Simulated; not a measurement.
# Ligand exchange: GeH2(CH3)2 + GaH2(SH) → GeH2(CH3)(SH) + GaH2(CH3)

Species: GeH2(CH3)2, singlet; GaH2(SH), singlet; GeH2(CH3)(SH), singlet; GaH2(CH3), singlet. The partners trade CH3 for SH: Ge–CH3 and Ga–SH bonds give way to Ge–SH and Ga–CH3.

Shapes, held fixed at every level: PBE0-D4/def2-TZVP. Flexible molecules stand in one conformer, not always the lowest. Programs: an electronic-structure code. Electronic energies: no zero-point or thermal term.

```
                level                    kind  ΔE (kJ/mol)  less CCSD(T)/def2-TZVPP core time (sum over the molecules)
        HF/def2-TZVPP            Hartree–Fock        +54.6                     -1.2                                  –
 r2SCAN-D4/def2-TZVPP                meta-GGA        +55.8                      0.0                               36 s
  B3LYP-D4/def2-TZVPP           global hybrid        +53.1                     -2.7                               34 s
   PBE0-D4/def2-TZVPP           global hybrid        +53.3                     -2.5                               23 s
r2SCAN0-D4/def2-TZVPP           global hybrid        +55.3                     -0.5                               39 s
   wB97M-V/def2-TZVPP  range-separated hybrid        +52.6                     -3.2                               82 s
         MP2/def2-SVP     perturbation theory        +60.1                     +4.3                                  –
   CCSD(T)/def2-TZVPP   coupled cluster or CI        +55.8                      0.0                               80 s
```

The highest level, CCSD(T)/def2-TZVPP, gives ΔE = +55.8 kJ/mol; the levels span +52.6 to +60.1. The column of differences is taken from that level and isn't an error. No measured value is set beside it here. Relativity is left out for Ga, Ge. Outer-core shells of Ga, Ge are correlated, in sets that cover them unevenly. Core time is wall time times threads, on shared x86 and Arm servers, and rough.

Cost: 31 timed runs behind this (inputs of 5 to 11 atoms) needed 0.85 s to 4.2 min of wall time each (median 5.5 s), on 2 threads of AMD EPYC 7R13 (where recorded), plus one NVIDIA H100 GPU for 2 of the runs. Among them: PBE0-D4/def2-TZVPP single point (4 runs), 1.5 to 5.5 s each on 2 threads; B3LYP-D4/def2-TZVPP single point (4 runs), 2 to 9 s each on 2 threads; wB97M-V/def2-TZVPP single point (4 runs), 6 to 18 s each on 2 threads; PBE0-D4/def2-TZVP vibrational analysis (3 runs), 30 s to 4.2 min each on 2 threads. Each time covers all that its run computed. Some hosts and some GPUs were shared, and the program was a development build.
